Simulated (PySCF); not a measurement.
Excitations are Tamm–Dancoff values on a coarser integration grid. The basis has no diffuse functions, so Rydberg states are missing or too high.

Cartesian coordinates (Å):
SMILES: [N](C)(C)[In]([OH])[N](C)C
```xyz
21

C      3.0430    -0.2531    -0.7188
N      1.8071    -0.4084     0.0003
C      1.9430    -1.0672     1.2673
In     0.1049     0.3860    -0.7297
O      0.3774     1.3393    -2.4712
N     -1.7738     0.2772     0.0191
C     -2.8529     1.0136    -0.5762
C     -2.1317    -0.3947     1.2358
H      3.7892     0.3389    -0.1477
H      3.5163    -1.2325    -0.9410
H      2.8812     0.2599    -1.6791
H      2.3570    -2.0920     1.1598
H      2.6234    -0.5228     1.9563
H      0.9744    -1.1636     1.7811
H     -0.4512     1.6211    -2.8727
H     -3.7092     0.3576    -0.8393
H     -3.2524     1.8050     0.0935
H     -2.5307     1.5112    -1.5049
H     -2.4668     0.3068     2.0300
H     -2.9624    -1.1146     1.0790
H     -1.2859    -0.9680     1.6452
```
Charge 0, spin multiplicity 1.

### Question
Predict the dipole moment, LUMO and S1–T1 gap (TDA) from TPSSh-D3(BJ)/def2-TZVP // PBE0-D3(BJ)/def2-SVP in PySCF.

### Answer

```json
{
  "dipole_moment": "1.83 D",
  "LUMO": "-1.45 eV",
  "S1–T1 gap (TDA)": "0.32 eV"
}
```
